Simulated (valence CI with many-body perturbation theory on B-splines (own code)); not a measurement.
**Th⁵⁹⁺: what each term of the Hamiltonian does**

Computed by valence CI with perturbative core correlation (CI+MBPT): three valence electrons over a frozen Dirac-Fock core [Ar] 3d10, radial functions for each j: 11 s, 11 p, 9 d, 7 f, 5 g, 2 h, 1 i, with the one-electron correlation potential Σ1 (screened to all orders), the two-electron term Σ2, the three-electron term Σ3, Breit, model QED; selected single and double excitations, second order for the rest (own B-spline code, finite nucleus).

The last digits are not significant, and no measured levels were compared; by estimate large intervals hold to a few tenths of a per cent, small ones and those within an open d or f shell to about a per cent.

Each rung adds one term. CI alone is the Dirac-Coulomb CI over the frozen core; QED comes last and gives the full result, which names the levels. Energies are above (4s^2 4p1/2) J=1/2 on the same rung, in eV.

Levels are named by their leading jj configuration (3d3/2^4 stands for four electrons in 3d with j = 3/2), which in mixed levels can hold well under half, so a name can repeat and another be missing. Letters in brackets count levels of one name in rising energy.

```csv
Level,CI alone
(4s 4p1/2^2) J=1/2,141.90
(4s^2 4p3/2) J=3/2,282.69
(4s 4p1/2 4p3/2) J=3/2 [a],405.26
(4s 4p1/2 4p3/2) J=5/2,417.35
(4s 4p1/2 4p3/2) J=3/2 [b],433.34
(4s 4p1/2 4p3/2) J=1/2,436.10
(4s^2 4d3/2) J=3/2,505.80
(4s^2 4d5/2) J=5/2,561.95
(4p1/2^2 4p3/2) J=3/2,574.56
(4s 4p1/2 4d3/2) J=3/2 [a],616.66
(4s 4p1/2 4d3/2) J=5/2,627.90
(4s 4p1/2 4d3/2) J=1/2,645.85
(4s 4p1/2 4d3/2) J=3/2 [b],648.82
(4s 4p1/2 4d5/2) J=5/2 [a],686.54
(4s 4p1/2 4d5/2) J=7/2,695.44
(4s 4p3/2^2) J=5/2,695.32
```

What do these energies become with core correlation, Breit and QED?

(4s 4p1/2^2) J=1/2 141.31 (-0.588); (4s^2 4p3/2) J=3/2 280.47 (-2.217); (4s 4p1/2 4p3/2) J=3/2 [a] 403.00 (-2.255); (4s 4p1/2 4p3/2) J=5/2 414.60 (-2.751); (4s 4p1/2 4p3/2) J=3/2 [b] 430.09 (-3.249); (4s 4p1/2 4p3/2) J=1/2 432.52 (-3.578); (4s^2 4d3/2) J=3/2 501.06 (-4.739); (4s^2 4d5/2) J=5/2 556.69 (-5.255); (4p1/2^2 4p3/2) J=3/2 570.56 (-3.995); (4s 4p1/2 4d3/2) J=3/2 [a] 612.66 (-3.996); (4s 4p1/2 4d3/2) J=5/2 623.48 (-4.419); (4s 4p1/2 4d3/2) J=1/2 640.65 (-5.194); (4s 4p1/2 4d3/2) J=3/2 [b] 643.56 (-5.262); (4s 4p1/2 4d5/2) J=5/2 [a] 681.25 (-5.297); (4s 4p1/2 4d5/2) J=7/2 689.75 (-5.691); (4s 4p3/2^2) J=5/2 690.45 (-4.876).

How does the ionisation energy move along the ladder, and which term matters most?

CI alone 4031.2, + Σ1 4033.4, + Σ2 4033.5, + Σ3 4033.5, + Breit 4027.0, + QED 4026.7 eV. The largest step is Breit, -6.5 eV. NIST lists 4025 ± 7 eV (theoretical).

Cost: the run behind this took 2.5 min of wall time on one thread of Intel Xeon Platinum 8259CL (Skylake/Cascade Lake). The host was shared, so the time is rough.
